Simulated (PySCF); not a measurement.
Choosing a molecule for a target property.

Species are written as SMILES; each is one conformer at its optimised geometry, gas phase, non-relativistic unless stated. Electronic properties by PySCF.

Dipoles, sizes and rotational constants follow the conformer. The torsions of the flexible species, by atom-mapped SMILES:
- `[CH2:1]=[CH:2][c:3]1[s:4][cH:5][c:6]([CH3:7])[c:8]1[Cl:9]`: C1–C2–C3–S4 0°
- `[CH2:1]=[C:2]([S:3][CH3:4])[C@H:5]([F:6])[CH2:7][OH:8]`: C1–C2–S3–C4 3°, C1–C2–C5–F6 22°, C2–C5–C7–O8 -171°, H–O8–C7–C5 59°
- `[CH3:1][O:2][c:3]1[cH:4][p:5][c:6]([SiH3:7])[s:8]1`: C1–O2–C3–C4 -179°
- `[H]/[N:7]=[CH:6]/[CH:5]=[CH:4]\[CH:3]=[CH:2]/[CH3:1]`: C2–C3–C4–C5 180°, C4–C5–C6–N7 180°
- `[H]/[N:1]=[CH:2]\[CH:3]=[C:4]([F:5])[F:6]`: N1–C2–C3–C4 180°
- `[F:1][CH2:2][C:3]1=[CH:4][O:5][CH:6]=[CH:7][CH2:8]1`: F1–C2–C3–C4 0°
- `[H]/[N:7]=[CH:6]/[CH2:5][C@@H:3]([C:2]#[CH:1])[CH3:4]`: C2–C3–C5–C6 63°, C3–C5–C6–N7 123°
- `[CH3:1][C:2]([SiH3:3])([SiH3:4])[C:5]([F:6])([F:7])[F:8]`: C1–C2–C5–F6 -60°
- `[CH:1]#[C:2][C@@H:3]([F:4])[C@H:5]([CH3:6])[CH2:7][F:8]`: C2–C3–C5–C6 -65°, C3–C5–C7–F8 -67°

The conformers of `F[C@@H]1[C@@H]2C[C@@H]2C[C@H]1F` aren't listed.

(1) Wanted: lowest triplet excitation (Tamm–Dancoff) between 2.76 eV and 3 eV (TDA PBE0/def2-SVPD) and dipole moment below 2.8 D (PBE0/def2-SVPD), at GFN2-xTB geometries. Which candidate meets both?
A. `C=CC1=C(Cl)C(C)=CS1`
B. `Cc1cccn1C`
C. `C\C=C/C=C\C=N\[H]`
D. `[H]/N=C\C=C(F)F`
E. `ClS(=O)(=O)C`
F. `COc1cpc([SiH3])s1`
G. `C=C(SC)[C@H](F)CO`

(2) Wanted: static isotropic polarisability above 120 au (PBE0/def2-SVPD) and electronic spatial extent ⟨r²⟩ about the centre of nuclear charge above 1700 bohr² (PBE0/def2-SVPD), at GFN2-xTB geometries. Which candidate meets both?
A. `FCC1=COC=CC1`
B. `Cc1cccn1C`
C. `C=Cc1scc(C)c1Cl`
D. `COC1=CP=C([SiH3])S1`
E. `CS(=O)(Cl)=O`
F. `[H]/N=C/C=C\C=C/C`
G. `C=C(SC)[C@H](F)CO`

(3) Wanted: HOMO–LUMO gap between 8 eV and 9 eV (PBE0/def2-SVPD) and lowest singlet excitation above 7 eV (TDDFT PBE0/def2-SVPD), at GFN2-xTB geometries. Which candidate meets both?
A. `C#C[C@@H](F)[C@H](C)CF`
B. `F[C@@H]1[C@@H]2C[C@@H]2C[C@H]1F`
C. `CC([SiH3])([SiH3])C(F)(F)F`
D. `[H]/N=C/C[C@H](C)C#C`
E. `CS(=O)(=O)Cl`
F. `C=Cc1scc(C)c1Cl`
G. `Cc1cccn1C`

(4) Wanted: HOMO energy below -7.6 eV (PBE0/def2-SVPD) and smallest rotational constant above 2 GHz (GFN2-xTB), at GFN2-xTB geometries. Which candidate meets both?
A. `C=Cc1scc(C)c1Cl`
B. `[H]/N=C\C=C(F)F`
C. `CS(=O)(=O)Cl`
D. `C(SC)([C@H](F)CO)=C`
E. `[H]/N=C/C[C@H](C)C#C`
F. `FCC1=COC=CC1`
G. `CC1=CC=CN1C`

Answers

(1) F. Computed values:
```
            species  lowest triplet excitation (Tamm–Dancoff)  dipole moment
  C\C=C/C=C\C=N\[H]                                   2.60 eV         2.93 D
C=CC1=C(Cl)C(C)=CS1                                   2.71 eV         1.12 D
  COc1cpc([SiH3])s1                                   2.82 eV         2.65 D
    [H]/N=C\C=C(F)F                                   3.67 eV         1.80 D
  C=C(SC)[C@H](F)CO                                   3.91 eV         3.33 D
          Cc1cccn1C                                   4.33 eV         2.24 D
       ClS(=O)(=O)C                                   5.20 eV         3.96 D
```

(2) D. Computed values:
| species | static isotropic polarisability | electronic spatial extent ⟨r²⟩ about the centre of nuclear charge |
| --- | --- | --- |
| CS(=O)(Cl)=O | 54.7 au | 554 bohr² |
| FCC1=COC=CC1 | 71.3 au | 990 bohr² |
| Cc1cccn1C | 76.4 au | 709 bohr² |
| C=C(SC)[C@H](F)CO | 88.3 au | 1425 bohr² |
| [H]/N=C/C=C\C=C/C | 95.6 au | 1208 bohr² |
| C=Cc1scc(C)c1Cl | 118.7 au | 1652 bohr² |
| COC1=CP=C([SiH3])S1 | 122.4 au | 1778 bohr² |

(3) C. Computed values:
| species | HOMO–LUMO gap | lowest singlet excitation |
| --- | --- | --- |
| C=Cc1scc(C)c1Cl | 4.92 eV | 4.42 eV |
| Cc1cccn1C | 6.35 eV | 5.33 eV |
| [H]/N=C/C[C@H](C)C#C | 7.18 eV | 5.19 eV |
| CS(=O)(=O)Cl | 7.51 eV | 5.86 eV |
| C#C[C@@H](F)[C@H](C)CF | 8.26 eV | 6.27 eV |
| CC([SiH3])([SiH3])C(F)(F)F | 8.92 eV | 7.76 eV |
| F[C@@H]1[C@@H]2C[C@@H]2C[C@H]1F | 9.18 eV | 7.91 eV |

(4) C. Computed values:
```
             species  HOMO energy  smallest rotational constant
        CS(=O)(=O)Cl     -9.27 eV                     2.637 GHz
     [H]/N=C\C=C(F)F     -7.84 eV                     1.645 GHz
[H]/N=C/C[C@H](C)C#C     -7.31 eV                     1.301 GHz
 C(SC)([C@H](F)CO)=C     -6.55 eV                     0.809 GHz
     C=Cc1scc(C)c1Cl     -6.39 eV                     0.660 GHz
        FCC1=COC=CC1     -6.27 eV                     1.119 GHz
         CC1=CC=CN1C     -5.74 eV                     1.816 GHz
```

Cost: 12 timed runs behind this (TDDFT PBE0/def2-SVPD; inputs of 8 to 17 atoms) needed 8.8 s to 1.7 min of wall time each (median 52 s), on one thread of Arm Neoverse V1 or Arm Neoverse V2 (where recorded). Some hosts were shared with other jobs, which can slow a run.
